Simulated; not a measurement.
Reactions of ClFH4Si2, SMILES `F[SiH]([SiH3])Cl`.

Isolated molecules relaxed with PBE0-D4/def2-TZVP; ΔE leaves out vibrations. CCSD(T)/CBS adds triple-zeta CCSD(T) − MP2 to the extrapolated MP2 energy (def2 sets, frozen cores). This one scheme is used for every species, atoms too. Double bonds are as drawn, so ΔE can hold a change between cis and trans. Functionals use def2-TZVPP. No spin–orbit coupling; open shells (•) take unrestricted orbitals. Spin–orbit coupling would lower the free atoms: a little for Cl. def2 core potentials past Kr. Bonds to Ga, Nb are less sure, by a few kJ/mol each and by 10 to 20 or more in all where they break to atoms, as the def2 sets lack core-valence functions. Scalar relativity is left out up to krypton. Each species was taken in one conformer, which may not be the lowest.

```csv
reaction,CCSD(T)/CBS(def2) (kJ/mol)
`F[SiH]([SiH3])Cl` + H₂ → `[SiH3][SiH2]Cl` + H–F,113
`F[SiH]([SiH3])Cl` + `N/C=C(/F)S` → `F/C(S)=C\[SiH3]` + `N[SiH](F)Cl`,-142
`F[SiH]([SiH3])Cl` → Cl• + `F[SiH][SiH3]`•,?
`F[SiH]([SiH3])Cl` + NH₃ → `N[SiH]([SiH3])Cl` + H–F,72
`F[SiH]([SiH3])Cl` + `O=C=[N][Al]([Cl])[Cl]` → `F[Si]([SiH3])(Cl)Cl` + `O=C=[N][AlH][Cl]`,?
`F[SiH]([SiH3])Cl` + `[NH2][AlH][GaH2]` → `[NH2][AlH][SiH]([SiH3])Cl` + `[F][GaH2]`,46
`F[SiH]([SiH3])Cl` + H₂ → `F[SiH2][SiH3]` + HCl,?
`F[SiH]([SiH3])Cl` + H₂ → `F[SiH2]Cl` + SiH₄,-26
`F[SiH]([SiH3])Cl` + `C[N]=[Nb]([CH3])([NH2])[F]` → `F[SiH](F)[SiH3]` + `C[N]=[Nb]([CH3])([NH2])[Cl]`,-51
`F[SiH]([SiH3])Cl` + CH₃OH → `CO[SiH](F)[SiH3]` + HCl,-7
```

(1) Fill in the missing values. (Best estimate.)

Largest T1 diagnostic: 0.019, for `C[N]=[Nb]([CH3])([NH2])[F]`.

Answers

(1) The program gave: `F[SiH]([SiH3])Cl` → Cl• + `F[SiH][SiH3]`•: +479.4 kJ/mol; `F[SiH]([SiH3])Cl` + `O=C=[N][Al]([Cl])[Cl]` → `F[Si]([SiH3])(Cl)Cl` + `O=C=[N][AlH][Cl]`: +49.2 kJ/mol; `F[SiH]([SiH3])Cl` + H₂ → `F[SiH2][SiH3]` + HCl: +87.0 kJ/mol.

Wall times of runs on species here (2 to 14 atoms): PBE0-D4/def2-TZVPP single point (25 runs), 0.05 to 20 s each on 2 to 4 threads, plus one NVIDIA H100 GPU for 2 of the runs; PBE0-D4/def2-TZVP vibrational analysis (24 runs), 0.15 s to 3.4 min each on 2 to 4 threads, plus one NVIDIA H100 GPU for 2 of the runs. They ran on various AMD EPYC and Arm Neoverse processors (where recorded). Some hosts and some GPUs were shared with other jobs. The program was a development build.
